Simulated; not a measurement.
An input meant for RuCp(cyclohexadienyl) (C11H12Ru) (charge 0, singlet; scaled by 0.96).

```yaml
crystal:
  periodic: [false, false, false]
  atoms:
    - {symbol: Ru, position_ang: [0.021880, -0.177350, 0.201297]}
    - {symbol: C, position_ang: [0.116121, -1.423234, 1.904848]}
    - {symbol: C, position_ang: [-1.065312, -0.701336, 1.927397]}
    - {symbol: C, position_ang: [-0.740995, 0.645508, 1.999819]}
    - {symbol: C, position_ang: [0.629474, 0.753252, 2.011455]}
    - {symbol: C, position_ang: [1.165588, -0.522529, 1.949791]}
    - {symbol: H, position_ang: [0.200697, -2.472980, 1.892596]}
    - {symbol: H, position_ang: [-2.039513, -1.101550, 1.931707]}
    - {symbol: H, position_ang: [-1.423445, 1.446241, 2.040890]}
    - {symbol: H, position_ang: [1.176416, 1.652035, 2.055885]}
    - {symbol: H, position_ang: [2.191184, -0.761217, 1.967959]}
    - {symbol: C, position_ang: [-0.181498, 1.497988, -1.875504]}
    - {symbol: C, position_ang: [-1.200731, 0.630351, -1.296791]}
    - {symbol: C, position_ang: [-1.092320, -0.731370, -1.454718]}
    - {symbol: C, position_ang: [0.171487, -1.276874, -1.569096]}
    - {symbol: C, position_ang: [1.256608, -0.431321, -1.443841]}
    - {symbol: C, position_ang: [1.018197, 0.913744, -1.286959]}
    - {symbol: H, position_ang: [-0.309895, 2.489568, -1.513855]}
    - {symbol: H, position_ang: [-0.182944, 1.547775, -2.950132]}
    - {symbol: H, position_ang: [-2.157074, 1.023550, -1.071702]}
    - {symbol: H, position_ang: [-1.929822, -1.371926, -1.372415]}
    - {symbol: H, position_ang: [0.305248, -2.321965, -1.639758]}
    - {symbol: H, position_ang: [2.227428, -0.840979, -1.353672]}
    - {symbol: H, position_ang: [1.843221, 1.534620, -1.055200]}
basis:
  gaussian: {orbitals: def2-SVP}
magnetization: {spin_polarized: true, initial_magnetization: 4}
hamiltonian: {xc: {name: B97}}
scf: {lower_state_search: full}
```

```sh
$ dft run in.yaml --threads 2 --pin off --events-out ev --progress --plain --max-ram 22528MiB --backend cuda --devices 0, --max-vram 18GiB
```

Shortened log:

```
Functional definition: B97
2754 factors; their error is unknown
mean field evaluation 1: about -14142.9088 eV, gradient 6.3e1 eV
mean field evaluation 2: about -14095.3575 eV, gradient 1.2e2 eV
mean field evaluation 4: about -14163.0653 eV, gradient 1.1e1 eV
mean field evaluation 8: about -14163.8615 eV, gradient 2.0e0 eV
mean field evaluation 16: about -14164.1307 eV, gradient 2.0e-1 eV
mean field evaluation 32: about -14164.1022 eV, gradient 3.4e-4 eV
mean field evaluation 64: about -14163.5715 eV, gradient 2.7e0 eV
mean field evaluation 96: about -14158.0455 eV, gradient 1.4e1 eV
mean field evaluation 128: about -14163.3014 eV, gradient 1.9e0 eV
mean field evaluation 160: about -14164.1022 eV, gradient 1.5e-3 eV
mean field evaluation 192: about -14164.1022 eV, gradient 8.0e-4 eV
mean field evaluation 224: about -14160.3333 eV, gradient 1.3e1 eV
mean field -14164.10220631 eV, -520.5211553086 hartree, gradient 2.4e-5 eV, S^2 6.011443; 13 other end points of the search recorded, 0 dependent functions left out
reference -14164.10224713 eV, -520.5211568086 hartree; 49, 45 occupied and 196, 200 virtual orbitals, 2754 factors
Total energy: -14164.10224713 eV, -520.5211568086 hartree
```

What is wrong with this run?

The spin is set far too high (4 unpaired electrons typed, 0 in the singlet as meant). The calculation finished and met its thresholds. The result belongs to that input, not to the species as meant.

Timing: the calculation behind this (24 atoms in its input) took 21 s (wall time) on one NVIDIA H100 GPU, with 2 threads of AMD EPYC 7R13. The host and GPU were shared with other jobs. The program was a development build.
